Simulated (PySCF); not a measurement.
Isomers of C6H10N2O, mass 126.079 u with the commonest isotopes. Theory: PBE0/pcSseg-1 in PySCF (dipole) on a GFN2-xTB geometry, gas phase. One conformer each, none proved a minimum here; rigid rotors.

Question: Order these by rotational constant C, smallest first.
A. `[CH3:1][CH:2]([CH3:3])[CH2:4][c:5]1[n:6][cH:7][n:8][o:9]1` with C1–C2–C4–C5 174°, C2–C4–C5–N6 -63°
B. `[CH3:1][O:2][c:3]1[c:4]([CH3:5])[cH:6][n:7][n:8]1[CH3:9]` with C1–O2–C3–C4 -6°
C. `[CH3:1][c:2]1[n:3][n:4][c:5]([CH:6]([CH3:7])[CH3:8])[o:9]1` with N4–C5–C6–C7 -61°
D. `[CH3:1][CH2:2][n:3]1[cH:4][c:5]([O:6][CH3:7])[cH:8][n:9]1` with C1–C2–N3–C4 -80°, C4–C5–O6–C7 179°

Answer: D (808.8 MHz), A (909.8 MHz), C (957.4 MHz), B (996.6 MHz).

Question: Order these by rotational constant B, largest first.
A. `[CH3:1][CH2:2][n:3]1[cH:4][c:5]([O:6][CH3:7])[cH:8][n:9]1` with C1–C2–N3–C4 -80°, C4–C5–O6–C7 179°
B. `[CH3:1][O:2][c:3]1[c:4]([CH3:5])[cH:6][n:7][n:8]1[CH3:9]` with C1–O2–C3–C4 -6°
C. `[CH3:1][c:2]1[n:3][n:4][c:5]([CH:6]([CH3:7])[CH3:8])[o:9]1` with N4–C5–C6–C7 -61°
D. `[CH3:1][CH:2]([CH3:3])[CH2:4][c:5]1[n:6][cH:7][n:8][o:9]1` with C1–C2–C4–C5 174°, C2–C4–C5–N6 -63°

Answer: B (1760 MHz), C (981.2 MHz), D (937.5 MHz), A (882.6 MHz).

Question: Order these by dipole moment, smallest first.
A. `[CH3:1][CH:2]([CH3:3])[CH2:4][c:5]1[n:6][cH:7][n:8][o:9]1` with C1–C2–C4–C5 174°, C2–C4–C5–N6 -63°
B. `[CH3:1][CH2:2][n:3]1[cH:4][c:5]([O:6][CH3:7])[cH:8][n:9]1` with C1–C2–N3–C4 -80°, C4–C5–O6–C7 179°
C. `[CH3:1][c:2]1[n:3][n:4][c:5]([CH:6]([CH3:7])[CH3:8])[o:9]1` with N4–C5–C6–C7 -61°
D. `[CH3:1][O:2][c:3]1[c:4]([CH3:5])[cH:6][n:7][n:8]1[CH3:9]` with C1–O2–C3–C4 -6°

Answer: B (0.99 D), A (2.23 D), D (3.15 D), C (3.43 D).

```tsv
SMILES	point group	Ia (u·Å²)	Ib (u·Å²)	Ic (u·Å²)	κ	μa (D)	μb (D)	μc (D)
COc1c(C)cnn1C	near Cs	229.78	287.12	507.11	0.27	2.62	1.75	0.06
CCn1cc(OC)cn1	C1	100.00	572.63	624.85	-0.97	0.36	0.92	0.03
CC(C)Cc1ncno1	C1	119.92	539.07	555.46	-0.98	2.12	0.66	0.13
Cc1nnc(C(C)C)o1	Cs	124.11	515.09	527.85	-0.98	0.17	3.42	0.01
CCOCn1ccnc1	C1	141.55	531.98	554.15	-0.97	2.65	1.51	0.47
```

Time and hardware: 5 timed runs behind this (PBE0/pcSseg-1 NMR shielding; inputs of 19 atoms) needed 33 s to 1.8 min of wall time each (median 38 s), on one thread of Arm Neoverse V1 (where recorded). Some hosts were shared, so the times are rough.
